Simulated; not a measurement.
All-electron atom: the francium ion Fr3+ in [Xe] 4f14 5d9.75 6s2 6p4 5f0.25 (fractional occupations, a model configuration). All-electron calculation, scalar-relativistic Kohn-Sham, PBE, spin-polarised, spherical densities, point nucleus; open shells are filled with parallel spins first (spin-orbit coupling, left out, can overturn this in heavy ions). Program: a radial shooting solver on a logarithmic mesh with Libxc functionals.

Unscreened Slater integrals over Kohn-Sham orbitals (eV). They are taken over the spin-up orbitals.

integral,value
"F0(5f,5f)",11.978
"F2(5f,5f)",5.7851
"F4(5f,5f)",3.6795
"F6(5f,5f)",2.6630
"F0(5f,6p)",11.857
"F2(5f,6p)",5.9260
"G2(5f,6p)",5.0037
"G4(5f,6p)",3.5080
"F0(5f,6s)",13.028
"G3(5f,6s)",4.6629
"F0(5f,5d)",15.219
"F2(5f,5d)",6.0208
"F4(5f,5d)",3.5647
"G1(5f,5d)",6.2977
"G3(5f,5d)",3.8111
"G5(5f,5d)",2.6867
"F0(6p,6p)",11.901
"F2(6p,6p)",6.5680
"F0(6p,6s)",12.903
"G1(6p,6s)",8.1745
"F0(6p,5d)",14.439
"F2(6p,5d)",4.8767
"G1(6p,5d)",1.6123
"G3(6p,5d)",1.4866
"F0(6s,6s)",14.366
"F0(6s,5d)",16.876
"G2(6s,5d)",3.1700
"F0(5d,5d)",23.817
"F2(5d,5d)",12.610
"F4(5d,5d)",8.5348

Derived for the open shells (J is the average intra-shell exchange parameter used in DFT+U). 5d: Racah B = F2/49 - 5 F4/441 = 0.1606 eV, C = 35 F4/441 = 0.6774 eV, C/B = 4.22, F4/F2 = 0.677, J = (F2 + F4)/14 = 1.510 eV. 6p: J = F2/5 = 1.314 eV. 5f: F4/F2 = 0.636, F6/F2 = 0.460, J = (286 F2 + 195 F4 + 250 F6)/6435 = 0.4721 eV.

Time and hardware: the run behind this needed 0.47 s on one thread (processor not recorded).
